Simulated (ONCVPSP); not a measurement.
# Plane-wave convergence, ONCV potential for plutonium (Pu)

```json
{
  "Element": "Pu",
  "Generator": "ONCVPSP 4.0.1",
  "Type": "optimised norm-conserving Vanderbilt (ONCV)",
  "Functional": "LDA (Perdew-Wang 92)",
  "Relativity": "scalar-relativistic",
  "Frozen core": "[Xe] 4f14 5d10",
  "Valence charge": "16",
  "Reference configuration": "5f6 6s2 6p6 7s1.75 7p0.25",
  "Partial waves": "6s+7s: rc 2.65 bohr, ncon 4, nbas 7, qcut 4.4 1/bohr, 2 projectors; 6p+7p: rc 2.90 bohr, ncon 3, nbas 7, qcut 4.8 1/bohr, 2 projectors; d scattering state at 0.18 Ha: rc 2.95 bohr, ncon 4, nbas 7, qcut 3.3 1/bohr, 2 projectors, debl 1.7 Ha; 5f: rc 1.55 bohr, ncon 4, nbas 9, qcut 11.7 1/bohr, 2 projectors, debl 2.4 Ha",
  "Local potential": "polynomial inside 1.55 bohr (lpopt 5, dvloc0 0 Ha)",
  "Core correction": "Teter function, fcfact 3.75, rcfact 1.75"
}
```

In the d channel the program set the typed energies aside and used 0.050, 1.750 Ha.

Task: For each optimised wave give the share of its norm inside rc, the residual kinetic energy above qcut (Ha) and the cutoffs (Ha) for errors of 10, 1, 0.1 and 0.01 mHa per electron.

Result:

```csv
wave,norm inside rc,residual KE,10 mHa,1 mHa,0.1 mHa,0.01 mHa
6s,0.988,4.0e-06,2.5,5.3,7.6,9.2
7s,0.138,2.4e-05,2.3,6.3,8.5,13.7
6p,0.951,4.8e-08,4.0,5.4,6.5,7.4
7p,0.038,4.8e-08,2.5,3.9,5.1,6.1
d projector 1,0.079,6.3e-05,2.3,3.8,5.3,9.8
d projector 2,0.239,2.1e-03,4.8,6.0,11.4,17.9
5f,0.672,1.3e-06,41.1,49.4,56.2,61.7
f projector 2,0.079,5.2e-07,39.4,49.0,56.6,62.1
```

The occupied waves need 49 Ha and 56 Ha for 1 and 0.1 mHa. Note: no bound ghost flagged; GHOST(+) flagged for s at 4.8 eV.

The ONCVPSP run behind this needed 6 s of wall time on one thread (processor not recorded).
